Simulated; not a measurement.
Consider the substitution at a C–C bond: `CCC(C(C)C)C(C)C` + `C[SiH](N)N` → `CN[SiH](C)N` + `CC(C)C(C)C(C)C`.

Isolated molecules relaxed with PBE0-D4/def2-TZVP; ΔE leaves out vibrations. CCSD(T)/CBS is the MP2 limit (def2-TZVPP, def2-QZVPP) plus CCSD(T) − MP2 in def2-TZVPP, frozen cores. Functionals use def2-TZVPP. B3LYP here is the variant with VWN-RPA as its local correlation; programs differ in this. Each species was taken in one conformer, which may not be the lowest.

`CCC(C(C)C)C(C)C`:

Cartesian coordinates in Å:
```
C -1.408 -1.049 -2.035
C -0.743 -1.176 -0.675
C -0.047 0.115 -0.199
C -0.783 0.738 0.999
C -0.077 1.963 1.566
C -2.212 1.113 0.625
C 1.459 -0.087 0.042
C 2.178 -0.510 -1.233
C 1.762 -1.051 1.181
H -0.673 -0.801 -2.806
H -1.899 -1.980 -2.332
H -2.163 -0.258 -2.038
H -0.021 -1.996 -0.717
H -1.485 -1.489 0.067
H -0.120 0.850 -1.015
H -0.835 -0.021 1.791
H 0.891 1.723 2.010
H -0.687 2.430 2.343
H 0.089 2.712 0.785
H -2.215 1.885 -0.152
H -2.748 1.513 1.490
H -2.783 0.261 0.250
H 1.871 0.889 0.318
H 1.860 -1.500 -1.573
H 3.258 -0.555 -1.072
H 1.990 0.197 -2.046
H 1.376 -2.053 0.972
H 1.326 -0.719 2.125
H 2.841 -1.144 1.330
```

`C[SiH](N)N`:

Z-matrix (Å, degrees):
```
C
Si 1 1.868
H 1 1.093 2 111.2
H 1 1.093 2 110.4 3 -120.0
H 1 1.094 2 111.4 3 120.6
N 2 1.714 1 117.3 3 59.8
N 2 1.717 1 105.8 3 -59.0
H 2 1.496 1 108.0 3 175.8
H 6 1.006 2 120.8 1 91.3
H 6 1.007 2 121.8 1 -61.1
H 7 1.007 2 120.3 1 179.7
H 7 1.006 2 120.7 1 -33.2
```

`CN[SiH](C)N`:

```xyz
15

C     0.936   -0.256   -1.813
N     1.263    0.071   -0.444
Si    0.158    0.059    0.865
C    -1.297    1.225    0.738
N    -0.527   -1.513    0.958
H     0.709    0.624   -2.429
H     1.750   -0.805   -2.299
H     0.058   -0.906   -1.828
H     2.120    0.586   -0.332
H     1.007    0.477    2.022
H    -0.953    2.260    0.675
H    -1.896    1.013   -0.152
H    -1.951    1.146    1.611
H    -1.435   -1.656    1.367
H     0.058   -2.326    1.061
```

`CC(C)C(C)C(C)C`:

```xyz
26

C     1.491    0.622    1.484
C     0.074    0.928    1.010
C    -0.152    2.435    1.035
C    -0.286    0.348   -0.377
C     0.875    0.409   -1.361
C    -0.953   -1.038   -0.295
C    -1.480   -1.488   -1.652
C    -0.089   -2.131    0.321
H     1.621    0.956    2.517
H     2.231    1.150    0.878
H     1.732   -0.441    1.447
H    -0.623    0.481    1.731
H     0.096    2.857    2.013
H     0.478    2.936    0.293
H    -1.192    2.686    0.813
H    -1.069    1.005   -0.780
H     1.674   -0.290   -1.101
H     1.313    1.409   -1.387
H     0.547    0.176   -2.375
H    -1.823   -0.906    0.362
H    -2.075   -0.705   -2.130
H    -2.113   -2.373   -1.546
H    -0.665   -1.752   -2.332
H     0.168   -1.915    1.359
H    -0.623   -3.085    0.309
H     0.841   -2.273   -0.237
```

**Question.** Is it downhill or uphill in electronic energy at CCSD(T)/CBS, and by how much? (Estimate.)

**Answer.** The program gave: Uphill: ΔE = +40.5 kJ/mol.

**Question.** What do these levels give: B3LYP-D4, ωB97M-V, PBE0, B3LYP, CCSD(T)/def2-TZVPP, HF/CBS(def2)? (Best estimate.)

**Answer.** Computed: B3LYP-D4 32.3, ωB97M-V 38.3, PBE0 34.3, B3LYP 30.3, CCSD(T)/def2-TZVPP 39.1, HF/CBS(def2) 29.0 kJ/mol.

Largest T1 diagnostic among the species: 0.010.

In def2-TZVPP, CCSD(T) changes the Hartree–Fock value by +10.2 kJ/mol (the triples alone add +1.2 kJ/mol) and MP2 changes it by +13.5 kJ/mol.

Wall-clock times of runs on species here (12 to 29 atoms): PBE0-D4/def2-TZVPP single point (4 runs), 2.1 to 11 s each on 4 to 6 threads, plus one NVIDIA H100 GPU for 2 of the runs; B3LYP-D4/def2-TZVPP single point (4 runs), 2.7 to 13 s each on 4 to 6 threads, plus one NVIDIA H100 GPU for 2 of the runs; wB97M-V/def2-TZVPP single point (4 runs), 3.2 to 20 s each on 4 to 6 threads, plus one NVIDIA H100 GPU for 2 of the runs; MP2/def2-QZVPP single point (4 runs), 5 to 34 s each on 4 to 6 threads, plus one NVIDIA H100 GPU for 2 of the runs; PBE0-D4/def2-TZVP vibrational analysis, 1.8 min on 4 threads; CCSD(T)/def2-TZVPP single point (4 runs), 22 s to 14 min each on 4 to 6 threads, plus one NVIDIA H100 GPU for 2 of the runs. They ran on AMD EPYC 7R13 or Arm Neoverse V2 (where recorded). Some hosts and some GPUs were shared with other jobs. The program was a development build.
